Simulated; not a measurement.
Computed with an electronic-structure code on PBE0-D4/def2-TZVP structures; ΔE is electronic, products minus reactants. CCSD(T)/CBS adds triple-zeta CCSD(T) − MP2 to the extrapolated MP2 energy (def2 sets, frozen cores). DFT in def2-TZVPP. Each species was taken in one conformer, which may not be the lowest.

`N[SiH2]CBO` + `B[SiH2]Cl` → `B[SiH2]BO` + `N[SiH2]CCl`  (redistribution)

`N[SiH2]CBO`:

```xyz
13

N    -2.109    0.115   -0.549
Si   -0.914   -0.933    0.108
C     0.877   -0.558   -0.345
B     1.326    0.833    0.161
O     1.989    0.925    1.345
H    -2.203    1.060   -0.214
H    -2.360    0.053   -1.522
H    -1.232   -2.301   -0.383
H    -1.043   -0.879    1.588
H     1.476   -1.365    0.095
H     0.927   -0.628   -1.437
H     1.072    1.848   -0.440
H     2.195    1.829    1.592
```

`B[SiH2]Cl`:

Z-matrix (Å, degrees):
```
Si
Cl 1 2.064
B 1 2.003 2 113.7
H 1 1.488 2 107.4 3 122.1
H 1 1.488 2 107.4 3 -121.7
H 3 1.193 1 123.6 2 -0.9
H 3 1.197 1 118.0 2 179.3
```

`B[SiH2]BO`:

Cartesian coordinates in Å:
```
B -0.917 -0.880 1.388
Si -0.110 -0.767 -0.433
B 0.228 1.231 -0.721
O 1.461 1.774 -0.667
H -0.236 -1.031 2.360
H -2.089 -0.708 1.553
H 1.190 -1.499 -0.539
H -1.023 -1.258 -1.504
H -0.669 1.998 -0.936
H 2.165 1.140 -0.501
```

`N[SiH2]CCl`:

Cartesian coordinates in Å:
```
N -0.055 1.562 -0.681
Si 0.175 -0.132 -0.731
C -0.183 -1.036 0.888
Cl 0.859 -0.348 2.172
H 0.523 2.131 -0.085
H -0.978 1.953 -0.776
H 1.589 -0.426 -1.071
H -0.753 -0.683 -1.756
H -1.217 -0.918 1.215
H 0.040 -2.103 0.824
```

```tsv
level	ΔE (eV)	difference from CCSD(T)/CBS
revPBE-D4	1.85	-0.21
r2SCAN-D4	2.04	-0.02
r2SCANh-D4	2.07	0.01
CAM-B3LYP-D4	2.08	0.02
ωB97X-V	2.05	-0.01
PBE	1.87	-0.19
revPBE	1.85	-0.21
LC-ωPBE	2.08	0.02
HF/def2-SVP	2.26	0.20
CCSD/def2-SVP	2.08	0.02
HF/def2-TZVPP	2.23	0.17
MP2/def2-TZVPP	2.18	0.12
MP2/def2-QZVPP	2.19	0.13
SCS-MP2/def2-QZVPP	2.14	0.08
MP2/CBS(def2)	2.19	0.13
CCSD/CBS(def2)	2.10	0.04
CCSD(T)/CBS	2.06	0
```

Largest T1 diagnostic among the species: 0.016.

From PBE to PBE0 (25 % exact exchange), in def2-TZVPP and without D4, ΔE moves by +0.13 eV. Leaving LDA and LC-ωPBE aside and taking each functional with its dispersion term where it has one, the values, not all of them listed here, spread over 0.29 eV, from revPBE-D4 to BHLYP-D4. LDA lies +0.04 eV from PBE without D4. In def2-TZVPP, CCSD(T) changes the Hartree–Fock value by −0.18 eV (the triples alone add −0.04 eV) and MP2 changes it by −0.06 eV.

CCSD(T)/CBS has its own doubt, a few kJ/mol and more with outer-core shells, so smaller differences from it don't rank the levels.

Wall times of runs on species here (7 to 13 atoms): revPBE-D4/def2-TZVPP single point (4 runs), 1.3 to 2.6 s each; PBE0-D4/def2-TZVPP single point (4 runs), 1.6 to 3.5 s each; CAM-B3LYP-D4/def2-TZVPP single point (4 runs), 1.8 to 4.1 s each; B3LYP-D4/def2-TZVPP single point (4 runs), 2.2 to 6.5 s each; MP2/def2-QZVPP single point (4 runs), 7.5 to 33 s each; PBE0-D4/def2-TZVP vibrational analysis (4 runs), 45 s to 3.1 min each. They ran on 2 to 4 threads of various Arm Neoverse and Intel Xeon processors. The hosts were shared with other jobs. The program was a development build.
